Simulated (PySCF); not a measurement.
Atoms are numbered as in `[CH3:1][P:2]([CH3:3])[c:4]1[cH:5][cH:6][cH:7][cH:8][cH:9]1`; H(Xn) means a hydrogen on atom n.

PySCF 2.14.0 with density-fitted response routines calculation with PBE0/pcSseg-1 with gauge-including orbitals and structure optimised with GFN2-xTB; equivalent nuclei averaged, no relativistic terms, gas phase, one computed conformer.

**Question.** Predict the 2D correlation tables (HSQC, COSY, HMBC).

**Answer.** 

HSQC (one-bond C–H):
```csv
δH,δC
7.60 (H(C6)/H(C8)),133.6 (C6/C8)
7.53 (H(C5)/H(C9)),134.4 (C5/C9)
7.47 (H(C7)),131.9 (C7)
1.30 (H(C1)/H(C3)),18.5 (C1/C3)
```

COSY cross peaks (H two or three bonds apart, from the bond graph; peaks can be absent where the dihedral angle is near 90°):
```csv
δH,δH
7.60 (H(C6)/H(C8)),7.53 (H(C5)/H(C9))
7.60 (H(C6)/H(C8)),7.47 (H(C7))
```

HMBC (two and three bonds, from the bond graph):
```csv
δH,δC
7.60 (H(C6)/H(C8)),"153.3 (C4), 134.4 (C5/C9), 133.6 (C6/C8), 131.9 (C7)"
7.53 (H(C5)/H(C9)),"153.3 (C4), 134.4 (C5/C9), 133.6 (C6/C8), 131.9 (C7)"
7.47 (H(C7)),"134.4 (C5/C9), 133.6 (C6/C8)"
1.30 (H(C1)/H(C3)),"153.3 (C4), 18.5 (C1/C3)"
```

Chemical shifts δ = σref − σ; 1H, 13C against TMS, all at this level.

Short H···H contacts in this conformer between protons four or more bonds apart (candidates for NOE cross peaks, intensity ∝ r⁻⁶): H(C3)···H(C9) 2.35 Å.

Shifts are as computed. Against solution values, carbons near 30 ppm lie about +3 ppm off and those near 130 ppm about +5 ppm. Of 1211 compounds with measured shifts, 218 miss one by over three times the rms of a fit or turn the order of signals round; such compounds aren't used in these exercises.

The PBE0/pcSseg-1 NMR shielding run behind this (20 atoms in its input) took 51 s on one thread (processor not recorded).
